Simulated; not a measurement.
These are the program with frozen-core CCSD(T)/cc-pVTZ // B3LYP-D3(BJ)/def2-TZVP values and carry that method's errors. The geometry is that of the parent before the electron was removed.

Input:
```yaml
crystal:
  periodic: [false, false, false]
  atoms:
    - { symbol: B, position_ang: [2.084029, 0.189731, 0.164322] }
    - { symbol: B, position_ang: [0.579742, 0.015243, 0.045971] }
    - { symbol: N, position_ang: [-0.751669, -0.142271, -0.058428] }
    - { symbol: B, position_ang: [-2.001124, -0.296098, -0.157715] }
    - { symbol: H, position_ang: [3.242834, 0.321524, 0.254735] }
    - { symbol: H, position_ang: [-3.153813, -0.43935, -0.248884] }
basis:
  gaussian: { orbitals: cc-pVTZ }
correlation:
  method: ccsd_t
total_charge: 1
magnetization:
  spin_polarized: true
  initial_magnetization: 1
```

Output:

```
WARN dft: RAYON_NUM_THREADS=2 ignored (pool sized by the plan → 2); use --threads N
Functional definition: HF
872 factors; integrals over basis functions are off by at most 1.3e-3 eV
mean field evaluation 1: about -3513.6082 eV, gradient 4.2e1 eV
mean field evaluation 2: about -3513.6099 eV, gradient 4.2e1 eV
mean field evaluation 4: about -3521.3799 eV, gradient 3.2e0 eV
mean field evaluation 8: about -3521.4839 eV, gradient 1.9e-1 eV
mean field evaluation 16: about -3521.4851 eV, gradient 1.4e-3 eV
mean field evaluation 32: about -3521.4851 eV, gradient 6.9e-5 eV
mean field evaluation 64: about -3521.4851 eV, gradient 4.6e-6 eV
mean field evaluation 96: about -3521.4851 eV, gradient 2.7e-2 eV
mean field evaluation 128: about -3521.4851 eV, gradient 2.2e-9 eV
mean field evaluation 160: about -3521.4851 eV, gradient 2.1e-2 eV
mean field evaluation 192: about -3521.4851 eV, gradient 2.1e-3 eV
mean field evaluation 224: about -3521.4851 eV, gradient 2.4e-2 eV
mean field evaluation 256: about -3517.5616 eV, gradient 2.6e-1 eV
mean field evaluation 288: about -3517.5681 eV, gradient 8.7e-4 eV
mean field evaluation 320: about -3517.9093 eV, gradient 8.1e0 eV
mean field evaluation 352: about -3517.5681 eV, gradient 1.6e-2 eV
mean field evaluation 384: about -3517.5681 eV, gradient 1.7e-3 eV
mean field evaluation 416: about -3521.4839 eV, gradient 2.0e-1 eV
mean field evaluation 448: about -3516.3640 eV, gradient 5.0e0 eV
mean field evaluation 480: about -3518.5276 eV, gradient 4.9e0 eV
mean field evaluation 512: about -3514.8537 eV, gradient 3.1e-1 eV
mean field evaluation 544: about -3515.5271 eV, gradient 4.1e0 eV
mean field evaluation 576: about -3512.6525 eV, gradient 9.9e0 eV
mean field evaluation 608: about -3515.2709 eV, gradient 1.0e1 eV
mean field -3521.48512762 eV, -129.4121914919 hartree, gradient 2.2e-10 eV, S^2 0.758643; 5 other end points of the search recorded, 0 dependent functions left out
4 core orbitals not correlated
reference -3521.48512762 eV, -129.4121914919 hartree; 8, 7 occupied and 136, 137 virtual orbitals, 872 factors
second order -10.98162299 eV of doubles, -0.00000000 eV of singles
cycle   1  -11.31018734 eV  change   -3.3e-1 eV  update   9.1e-2
cycle   2  -11.66134594 eV  change   -3.5e-1 eV  update   2.9e-2
cycle   3  -11.76255374 eV  change   -1.0e-1 eV  update   1.8e-2
cycle   4  -11.75700400 eV  change    5.5e-3 eV  update   5.9e-3
cycle   5  -11.75558137 eV  change    1.4e-3 eV  update   3.5e-3
cycle   6  -11.75685775 eV  change   -1.3e-3 eV  update   1.4e-3
cycle   7  -11.75654029 eV  change    3.2e-4 eV  update   5.4e-4
cycle   8  -11.75666065 eV  change   -1.2e-4 eV  update   1.7e-4
cycle   9  -11.75668124 eV  change   -2.1e-5 eV  update   6.5e-5
cycle  10  -11.75664817 eV  change    3.3e-5 eV  update   2.8e-5
cycle  11  -11.75665281 eV  change   -4.6e-6 eV  update   1.2e-5
perturbative correction -0.55536241 eV, -0.0204091921 hartree
Total energy: -3533.79714285 eV, -129.8646497059 hartree
```

Cost: around 7 core-minutes (rough).
